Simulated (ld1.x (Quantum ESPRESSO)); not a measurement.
What one change does to a pseudopotential (Lr, TM)

- Element: Lr
- Generator: ld1.x (Quantum ESPRESSO) 7.5
- Type: norm-conserving Troullier–Martins (Kleinman–Bylander form)
- Functional: revPBE
- Relativity: scalar-relativistic
- Frozen core: [Xe] 4f14 5d10 5f14
- Valence charge: 11
- Reference configuration: 6s2 6p6 6d1 7s0.5 7p0 (charge +1.5)
- Partial waves: 6s (bound): rc 1.35 bohr; 6d (bound): rc 2.25 bohr; 6p (bound): rc 1.50 bohr
- Local potential: the p channel
- Core correction: none

Occupied shells without a wave of their own: 7s. They enter only through the test configuration that unscreens the potential.

All-electron outer shells of the reference configuration (revPBE, scalar-relativistic, ld1.x):

| shell | level (eV) | outermost node (bohr) | outermost maximum (bohr) |
| --- | --- | --- | --- |
| 6s | -81.73 | 0.62 | 1.07 |
| 6p | -40.48 | 0.72 | 1.32 |
| 5f | -22.41 | 0.35 | 0.76 |
| 7s | -14.00 | 1.40 | 2.73 |
| 6d | -10.68 | 0.86 | 1.99 |
| 7p | -8.22 | 1.82 | 3.87 |

Change: wave 6s (bound): rc 1.35 bohr becomes 6s (bound): rc 1.50 bohr.

Cutoffs: the cutoffs (Ry, on a coarse ladder) from which the occupation-weighted sum of valence levels, in a spherical-Bessel basis at the reference potential, stays within 10 and 1 mRy of its value at 400 Ry; they do not see the model core or the augmentation charge, which bear on the density cutoff. Errors are all-electron minus pseudo energies relative to the spin-unpolarised reference configuration.

**Question.** How do hardness, ghosts and transferability respond?

**Answer.** The potential gets softer (90 Ry and 160 Ry → 80 Ry and 140 Ry); of the 6 tests that both files solve, the error grows in 6 and shrinks in 0 by more than 15 % and 0.3 meV (median size 110.3 → 158.5 meV); neither file shows a bound ghost at the reference potential, the only one tested. A larger radius leaves more room for a smooth pseudo-wave, so fewer plane waves are needed. More of the atom is replaced by a form fitted at one configuration, so other configurations suffer.

```csv
quantity,base,changed
"cutoff, loose",90 Ry,80 Ry
"cutoff, tight",160 Ry,140 Ry
loose cutoff by channel (10 mRy a level),"s 80 Ry, d 12 Ry, p 35 Ry","s 60 Ry, d 12 Ry, p 35 Ry"
bound ghosts,none,none
"largest miss of a reference level, eV",0.13,0.22
"tests counted (converged, no solver errors)",6 of 7,6 of 7
"error for 6s2 6p6 6d1 7s2 7p0, meV [ΔE -14.10 eV]",+210,+301
"error for 6s2 6p6 6d1 7s1 7p0, meV [ΔE -6.20 eV]",+73,+111
"error for 6s2 6p6 6d1 7s0 7p0, meV [ΔE 7.83 eV]",-67,-115
"error for 6s2 6p6 6d1 7s1.5 7p0, meV [ΔE -10.86 eV]",+145,+212
"error for 6s2 6p6 6d1.5 7s1.5 7p0, meV [ΔE -12.15 eV]",+142,+202
"error for 6s2 6p6 6d2 7s1 7p0, meV [ΔE -10.20 eV]",+79,+108
s: phases at 2.45 bohr within 0.05 rad from the reference energy up to (Ry; the scan ends near 5),-1.0,-1.2
p: phases at 2.45 bohr within 0.05 rad from the reference energy up to (Ry; the scan ends near 5),0.9,0.9
d: phases at 2.45 bohr within 0.05 rad from the reference energy up to (Ry; the scan ends near 5),3.4,3.4
```

Base: Tests not counted: 6s2 6p6 6d0 7s2 7p1 (solver errors, printed error -36.8 eV). The 7s level has no wave, so the channel is fitted at the deeper level alone: the likely source of the large errors. Changed file: Tests not counted: 6s2 6p6 6d0 7s2 7p1 (solver errors, printed error -37.2 eV). The 7s level has no wave, so the channel is fitted at the deeper level alone: the likely source of the large errors.

Run times: of two timed runs behind this, the shorter needed 2.1 s of wall time and the longer 3.5 s, on one thread (processor not recorded).
